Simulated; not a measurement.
Species: Cs I. Configuration: [Xe] 6s0.75 5d0.25 (fractional occupations, a model configuration).

All-electron calculation, Dirac Kohn-Sham, AM05, spin-unpolarised, spherical densities, finite nucleus; open shells are shared between the two j in proportion to 2j + 1; Fermi nuclear charge, rms radius 4.8041 fm. Program: a radial shooting solver on a logarithmic mesh with Libxc functionals.

Energy parts (eV):
| part | energy |
|---|---|
| total | -211816.47 |
| kinetic | 225502.49 |
| electron-nucleus | -515211.44 |
| Hartree | 82974.25 |
| exchange-correlation | -5081.78 |

Orbitals (lengths in bohr, moments of r in powers of bohr; <r^-3> diverges for s and p1/2; r(max) is where P^2 peaks; r(90%) holds 90 % of the orbital's charge):
| orbital | occ. | eigenvalue (eV) | <r^2> | r(90%) | r(max) | <r^-3> | small-component weight |
|---|---|---|---|---|---|---|---|
| 1s1/2 | 2 | -35732.60 | 0.0009263 | 0.0470 | 0.01679 | - | 4.11e-02 |
| 2s1/2 | 2 | -5604.147 | 0.01479 | 0.173 | 0.09510 | - | 8.85e-03 |
| 2p1/2 | 2 | -5273.938 | 0.01090 | 0.154 | 0.07272 | - | 8.89e-03 |
| 2p3/2 | 4 | -4922.231 | 0.01217 | 0.162 | 0.07770 | 5917 | 8.41e-03 |
| 3s1/2 | 2 | -1164.700 | 0.1023 | 0.440 | 0.2730 | - | 2.66e-03 |
| 3p1/2 | 2 | -1026.617 | 0.09703 | 0.434 | 0.2594 | - | 2.60e-03 |
| 3p3/2 | 4 | -959.2251 | 0.1049 | 0.451 | 0.2704 | 1161 | 2.47e-03 |
| 3d3/2 | 4 | -716.0425 | 0.08718 | 0.426 | 0.2185 | 187.8 | 2.35e-03 |
| 3d5/2 | 6 | -701.7190 | 0.08944 | 0.431 | 0.2216 | 172.6 | 2.31e-03 |
| 4s1/2 | 2 | -219.5690 | 0.5457 | 1.00 | 0.6430 | - | 7.91e-04 |
| 4p1/2 | 2 | -170.0004 | 0.5917 | 1.05 | 0.6566 | - | 7.27e-04 |
| 4p3/2 | 4 | -156.1728 | 0.6380 | 1.09 | 0.6811 | 238.6 | 6.84e-04 |
| 4d3/2 | 4 | -75.4974 | 0.8048 | 1.26 | 0.7165 | 30.70 | 5.42e-04 |
| 4d5/2 | 6 | -73.2040 | 0.8252 | 1.27 | 0.7248 | 27.94 | 5.31e-04 |
| 5s1/2 | 2 | -26.7726 | 3.416 | 2.52 | 1.543 | - | 1.54e-04 |
| 5p1/2 | 2 | -14.7061 | 4.652 | 2.98 | 1.728 | - | 1.15e-04 |
| 5p3/2 | 4 | -13.0520 | 5.123 | 3.14 | 1.804 | 28.16 | 1.05e-04 |
| 6s1/2 | 0.75 | -2.0681 | 37.72 | 8.59 | 4.786 | - | 1.32e-05 |
| 6p1/2 | 0 | -0.8031 | 77.06 | 12.4 | 6.672 | - | 5.79e-06 |
| 6p3/2 | 0 | -0.7398 | 83.77 | 12.9 | 6.948 | 1.089 | 5.35e-06 |
| 5d3/2 | 0.1 | -0.4143 | 55.92 | 11.5 | 3.333 | 0.4998 | 1.45e-05 |
| 5d5/2 | 0.15 | -0.3795 | 61.29 | 12.0 | 3.529 | 0.4169 | 1.31e-05 |

The highest occupied level is 5d5/2 at -0.380 eV. The configuration is held as typed, so some empty levels lie below it. The electron density at the nucleus is 2.954e+05 e/bohr^3. The density falls to 0.001 e/bohr^3 at r = 4.61 bohr.

Cost: the run behind this needed 0.19 s on one thread of Intel Xeon Platinum 8375C. The host was shared, so the time is rough.
